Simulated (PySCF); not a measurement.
# How methods differ on the fine-structure interval of Po⁻

Po⁻ [Xe] 4f14 5d10 6s2 6p5 [6p1/2^2 6p3/2^3, M_J = 3/2] → Po⁻ [Xe] 4f14 5d10 6s2 6p5 [6p1/2^1 6p3/2^4, M_J = 1/2], as a difference of total energies. Calculation: PySCF 2.14, in x2c-SVPall-2c with one added diffuse shell each of s, p type (8s12p7d2f, 93 functions); the two-component X2C-1e Hamiltonian. Correlated levels: [Kr] 4d10 4f14 frozen; the 22 highest virtual spinors dropped. "Screened" scales the spin-orbit matrix elements by Boettger's factors to mimic the two-electron term; Breit and QED terms are absent.

```csv
method,fine-structure interval (cm⁻¹)
GHF (screened spin-orbit),16531
GMP2 (screened spin-orbit),15967
GHF (bare spin-orbit),17014
```
